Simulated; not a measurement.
All-electron atom: Ta in [Kr] 4d10 4f14 5s2 5p4 5d5 6s2 (not the ground configuration).

Method: Dirac Kohn-Sham, PBEsol, spin-unpolarised, spherical densities, finite nucleus; open shells are shared between the two j in proportion to 2j + 1; Fermi nuclear charge, rms radius 5.3507 fm; computed with a radial shooting solver on a logarithmic mesh with Libxc functionals.

Energy parts (hartree):
| part | energy |
|---|---|
| total | -15616.1980 |
| kinetic | 17520.8086 |
| electron-nucleus | -38933.4541 |
| Hartree | 6108.7255 |
| exchange-correlation | -312.2779 |

Orbitals (lengths in bohr, moments of r in powers of bohr; r(max) is where P^2 peaks):
orbital     occ.  eigenvalue (hartree)   <1/r>   r(max)  small-component weight
1s1/2          2             -2470.886   85.37  0.01168                7.55e-02
2s1/2          2             -424.4580   20.74  0.06707                1.71e-02
2p1/2          2             -405.7898   20.71  0.04993                1.72e-02
2p3/2          4             -359.1363   17.50  0.05666                1.55e-02
3s1/2          2             -97.37848   7.609   0.1890                5.60e-03
3p1/2          2             -89.05597   7.527   0.1770                5.55e-03
3p3/2          4             -79.01367   6.697   0.1909                5.08e-03
3d3/2          4             -64.91491   6.590   0.1496                4.97e-03
3d5/2          6             -62.72652   6.393   0.1535                4.84e-03
4s1/2          2             -20.00823   3.194   0.4295                1.84e-03
4p1/2          2             -16.57469   3.085   0.4295                1.75e-03
4p3/2          4             -14.26038   2.795   0.4589                1.57e-03
4d3/2          4              -8.60754   2.578   0.4565                1.38e-03
4d5/2          6              -8.18224   2.509   0.4658                1.33e-03
4f5/2          6              -1.14883   2.029   0.4384                9.20e-04
4f7/2          8              -1.07532   1.999   0.4435                8.99e-04
5s1/2          2              -2.83631   1.236   0.9847                4.09e-04
5p1/2    1.33333              -1.82397   1.109    1.057                3.36e-04
5p3/2    2.66667              -1.48660   1.008    1.140                2.89e-04
5d3/2          2              -0.21111  0.6670    1.484                1.30e-04
5d5/2          3              -0.18417  0.6406    1.530                1.21e-04
6s1/2          2              -0.21468  0.4032    2.661                4.98e-05
6p1/2          0              -0.06385  0.2927    3.420                2.51e-05
6p3/2          0              -0.04509  0.2594    3.793                1.96e-05

The highest occupied level is 5d5/2 at -5.012 eV. Summed over all electrons, <r^2> = 70.92 bohr^2, which gives a Langevin (diamagnetic) susceptibility term of -56.2 x 10^-6 cm^3/mol. The electron density at the nucleus is 1.311e+06 e/bohr^3. The density falls to 0.001 e/bohr^3 at r = 4.78 bohr.

Run on one thread of a shared host, so times are rough (Arm Neoverse N1): 0.27 s of CPU time, 0.27 s wall, 15 iterations on 2440 mesh points.
